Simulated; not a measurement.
Values are calculated unless marked as measured or tabulated.
Fm75+, configuration [Ar] 3d7.

Code: a radial shooting solver on a logarithmic mesh with Libxc functionals. Model: Dirac Kohn-Sham, LB94 model potential, spin-unpolarised, spherical densities, finite nucleus; open shells fill j = l - 1/2 first; Fermi nuclear charge, rms radius 5.89 fm (estimated from 0.836 A^(1/3) + 0.57 fm).

Energy parts (eV):
part                   energy
kinetic            1049106.81
electron-nucleus  -1919836.77
Hartree              95506.46
(The LB94 potential has no energy functional, so no total or exchange-correlation energy is given.)

Orbitals (lengths in bohr, moments of r in powers of bohr; r(max) is where P^2 peaks):
orbital  occ.  eigenvalue (eV)    r(max)  <1/r>  small-component weight
1s1/2       2        -148405.4  0.006914  143.6                1.55e-01
2s1/2       2        -33235.95   0.04241  37.23                3.75e-02
2p1/2       2        -32434.51   0.02937  37.33                3.78e-02
2p3/2       4        -26498.52   0.03939  25.27                3.08e-02
3s1/2       2        -12402.49    0.1186  13.81                1.38e-02
3p1/2       2        -12052.56    0.1088  13.77                1.38e-02
3p3/2       4        -10556.98    0.1274  10.53                1.18e-02
3d3/2       4        -10041.43   0.09644  10.41                1.16e-02
3d5/2       3        -9743.072    0.1013  9.817                1.12e-02

The highest occupied level is 3d5/2 at -9743.1 eV. The density falls to 0.001 e/bohr^3 at r = 0.45 bohr. Summed over all electrons, <r^2> = 0.2886 bohr^2, which gives a Langevin (diamagnetic) susceptibility term of -0.229 x 10^-6 cm^3/mol.

The run behind this took 0.09 s (wall time) on one thread (processor not recorded).
